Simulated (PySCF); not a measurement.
Molecule: 2-fluorophenol (Oc1ccccc1F, C$_{6}$H$_{5}$FO).

Geometry (Å), atoms numbered from 1 in this order:
```xyz
13

O     2.3350   -0.0403   -0.4303
C     1.0160   -0.2607   -0.2882
C     0.4205   -1.4032   -0.8222
C    -0.9491   -1.6151   -0.6706
C    -1.7413   -0.6939    0.0133
C    -1.1568    0.4528    0.5544
C     0.2027    0.6490    0.3967
F     0.8094    1.7389    0.9013
H     2.5485    0.7949    0.0050
H     1.0541   -2.1146   -1.3550
H    -1.4006   -2.5145   -1.0945
H    -2.8133   -0.8628    0.1291
H    -1.7396    1.1996    1.0968
```

Geometry PBE0-D3(BJ)/def2-SVP throughout; GIAO in PySCF 2.14, gas phase, one conformer, non-relativistic; equivalent atoms averaged; functional PBE0.

(1) How do the shifts δ (against TMS at the same level) depend on the basis set? (a selection of nuclei; ppm; last column core-seconds on shared hosts with different chips, so compare them loosely)

(2) Which nucleus among those listed moves most, in ppm?

(3) Taking the largest basis, IGLO-III (330 functions), as the yardstick, rank the others by their worst heavy-atom deviation.

## Answers

(1) 
```
    basis set  functions     C2     C5     C6     C3   H11   H10   H13   H12    H9  core-s
       STO-3G         45  119.1  104.7  102.2   99.9  6.67  6.58  6.48  6.47  3.80     4.1
     pcSseg-0         82  158.4  129.2  127.2  128.1  7.19  7.19  7.07  6.88  4.07     6.7
        6-31G         82  140.4  116.3  113.3  114.6  7.17  7.11  6.92  6.88  4.26     8.2
       6-31G*        122  137.9  113.2  110.0  110.4  7.01  6.81  6.79  6.73  4.14      13
      cc-pVDZ        137  144.4  118.2  114.9  115.1  6.98  6.81  6.85  6.70  4.07      14
     def2-SVP        137  143.1  116.4  113.4  114.2  6.92  6.89  6.90  6.60  4.33      13
     pcSseg-1        161  150.6  123.9  119.9  120.9  7.17  7.12  7.16  6.88  4.72      16
  aug-cc-pVDZ        229  143.3  117.6  113.2  114.4  7.26  7.16  7.20  6.99  4.73      30
6-311+G(2d,p)        246  149.4  122.0  117.9  119.0  7.22  7.15  7.19  6.96  4.51      35
    def2-TZVP        278  151.2  123.4  119.2  120.3  7.24  7.14  7.18  6.97  4.58      40
      cc-pVTZ        310  149.8  122.7  118.5  119.5  7.21  7.10  7.15  6.94  4.82      46
     IGLO-III        330  154.4  126.4  122.2  123.4  7.22  7.16  7.19  6.95  4.77      50
```

(2) C2 (aromatic carbon bearing oxygen): from 119.1 ppm with STO-3G to 158.4 ppm with pcSseg-0. The smallest spread is 0.52 ppm, at H12. Proton shifts span only some 12 ppm, so a few tenths of a ppm matter as much there as several ppm in carbon.

(3) def2-TZVP 3.2 ppm (278 functions), pcSseg-1 3.8 ppm (161 functions), cc-pVTZ 4.5 ppm (310 functions), 6-311+G(2d,p) 5.0 ppm (246 functions), pcSseg-0 5.1 ppm (82 functions), cc-pVDZ 10.0 ppm (137 functions), aug-cc-pVDZ 11.1 ppm (229 functions), def2-SVP 11.3 ppm (137 functions), 6-31G 13.9 ppm (82 functions), 6-31G* 16.5 ppm (122 functions), STO-3G 35.3 ppm (45 functions).

A small basis that lands close on one nucleus may do so by chance; judge by the trend and by all nuclei.
